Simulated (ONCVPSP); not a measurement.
## Logarithmic derivatives: Cm (Z = 96), ONCV

- Element: curium (Cm)
- Generator: ONCVPSP 4.0.1
- Type: optimised norm-conserving Vanderbilt (ONCV)
- Functional: LDA (Perdew-Wang 92)
- Relativity: scalar-relativistic
- Frozen core: [Xe] 4f14 5d10
- Valence charge: 18
- Reference configuration: 5f7 6s2 6p6 6d1 7s2
- Partial waves: 6s+7s: rc 2.10 bohr, ncon 4, nbas 9, qcut 5.9 1/bohr, 2 projectors; 6p: rc 1.75 bohr, ncon 4, nbas 7, qcut 4.5 1/bohr, 2 projectors, debl 3 Ha; 6d: rc 2.90 bohr, ncon 3, nbas 6, qcut 3.7 1/bohr, 3 projectors, debl 1.9 Ha; 5f: rc 1.50 bohr, ncon 5, nbas 10, qcut 12.7 1/bohr, 2 projectors, debl 3.8 Ha
- Local potential: polynomial inside 1.45 bohr (lpopt 4, dvloc0 0 Ha)
- Core correction: Teter function, fcfact 4.25, rcfact 1.25

The phase is arctan(r·R′/R) of the radial function R(r), unwrapped; energies in Ha, scanned from -4 to 5 Ha. A pole is an energy at which the radial function vanishes at the test radius. The pseudo phase is shifted by a multiple of π to meet the all-electron one at the reference energy, and phase errors are pseudo minus all-electron; the curves can meet again beyond the range given. Levels narrower than the energy grid can be missing from the lists of poles.

| channel | radius (bohr) | reference energy (Ha) | poles, all-electron | poles, pseudo | unbroken range about the reference energy with phases within 0.05 rad | phase error 1 Ha above the reference energy (rad) |
| --- | --- | --- | --- | --- | --- | --- |
| s | 2.13 | -0.17 | -1.76, 4.49 | -1.76, 3.44, 4.77 | below 3.4 | -0.004 |
| p | 1.78 | -0.96 | 1.01 | 1.01 | below 4.5 | -0.000 |
| d | 2.94 | -0.08 | 0.41, 3.48 | 0.41, 3.48 | the whole range | +0.000 |
| f | 1.52 | -0.25 | 0.74 | 0.74 | the whole range | +0.000 |

Note: no bound ghost flagged; GHOST(+) flagged for s at 97.1 eV.

Phases in the f channel:

| E (Ha) | all-electron | pseudo |
| --- | --- | --- |
| -3.98 | 1.253 | 1.253 |
| -3.74 | 1.238 | 1.238 |
| -3.50 | 1.219 | 1.220 |
| -3.26 | 1.198 | 1.198 |
| -3.02 | 1.173 | 1.173 |
| -2.78 | 1.142 | 1.143 |
| -2.54 | 1.104 | 1.104 |
| -2.30 | 1.055 | 1.055 |
| -2.06 | 0.989 | 0.989 |
| -1.82 | 0.897 | 0.897 |
| -1.58 | 0.759 | 0.760 |
| -1.34 | 0.542 | 0.542 |
| -1.10 | 0.191 | 0.191 |
| -0.86 | -0.295 | -0.295 |
| -0.62 | -0.751 | -0.751 |
| -0.38 | -1.059 | -1.059 |
| -0.14 | -1.251 | -1.251 |
| 0.10 | -1.377 | -1.377 |
| 0.34 | -1.465 | -1.465 |
| 0.58 | -1.533 | -1.533 |
| 0.82 | -1.587 | -1.587 |
| 1.06 | -1.634 | -1.634 |
| 1.30 | -1.676 | -1.676 |
| 1.54 | -1.716 | -1.716 |
| 1.78 | -1.756 | -1.756 |
| 2.02 | -1.797 | -1.797 |
| 2.26 | -1.842 | -1.842 |
| 2.50 | -1.893 | -1.893 |
| 2.74 | -1.953 | -1.953 |
| 2.98 | -2.027 | -2.027 |
| 3.22 | -2.121 | -2.121 |
| 3.46 | -2.247 | -2.247 |
| 3.70 | -2.421 | -2.420 |
| 3.94 | -2.661 | -2.660 |
| 4.18 | -2.976 | -2.975 |
| 4.42 | -3.327 | -3.325 |
| 4.66 | -3.642 | -3.640 |
| 4.90 | -3.883 | -3.881 |

Run time: the ONCVPSP run behind this took 5.9 s on one thread (processor not recorded).
